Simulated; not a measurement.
Values are calculated unless marked as measured or tabulated.
Species: the francium ion Fr40+. Configuration: [Kr] 4d10 4f1 (the NIST ground configuration).

Code: a radial shooting solver on a logarithmic mesh with Libxc functionals. Model: Dirac Kohn-Sham, PBE, spin-unpolarised, spherical densities, finite nucleus; open shells fill j = l - 1/2 first; Fermi nuclear charge, rms radius 5.6951 fm.

Energy parts (eV):
| part | energy |
|---|---|
| total | -635852.10 |
| kinetic | 761743.43 |
| electron-nucleus | -1541935.05 |
| Hartree | 154237.37 |
| exchange-correlation | -9897.85 |

Orbitals (lengths in bohr, moments of r in powers of bohr; r(90%) holds 90 % of the orbital's charge):
orbital  occ.  eigenvalue (eV)  r(90%)       <r^4>      <r^2>
1s1/2       2        -102785.0  0.0273   2.628e-07  0.0003058
2s1/2       2        -20165.60  0.0969  0.00003666   0.004547
2p1/2       2        -19482.83  0.0843  0.00002128   0.003166
2p3/2       4        -16575.03  0.0970  0.00003696   0.004339
3s1/2       2        -6230.478   0.234    0.001276    0.02907
3p1/2       2        -5921.764   0.226    0.001090    0.02624
3p3/2       4        -5253.368   0.249    0.001612    0.03221
3d3/2       4        -4754.628   0.224    0.001031    0.02433
3d5/2       6        -4615.301   0.230    0.001154    0.02591
4s1/2       2        -2617.632   0.470     0.02124     0.1231
4p1/2       2        -2480.499   0.470     0.02108     0.1214
4p3/2       4        -2280.692   0.507     0.02866     0.1422
4d3/2       4        -2061.877   0.504     0.02726     0.1358
4d5/2       6        -2021.400   0.514     0.02956     0.1417
4f5/2       1        -1755.109   0.485     0.02267     0.1195
4f7/2       0        -1743.335   0.489     0.02346     0.1218

The highest occupied level is 4f5/2 at -1755.1 eV. Summed over all electrons, <r^2> = 3.097 bohr^2, which gives a Langevin (diamagnetic) susceptibility term of -2.45 x 10^-6 cm^3/mol. The electron density at the nucleus is 4.084e+06 e/bohr^3. For comparison, the ionisation energy in NIST's Atomic Spectra Database is 1810 eV (theoretical). In exact Kohn-Sham theory the highest level is minus the ionisation energy, but local and semilocal functionals leave it too shallow, through self-interaction and a potential that decays too fast; potentials with the right tail come closer. The density falls to 0.001 e/bohr^3 at r = 0.99 bohr.

Beside tabulated values, note that spin-unpolarised runs miss the spin-polarisation part of the exchange energy of open shells.

The calculation behind this needed 0.12 s of wall time on one thread (processor not recorded).
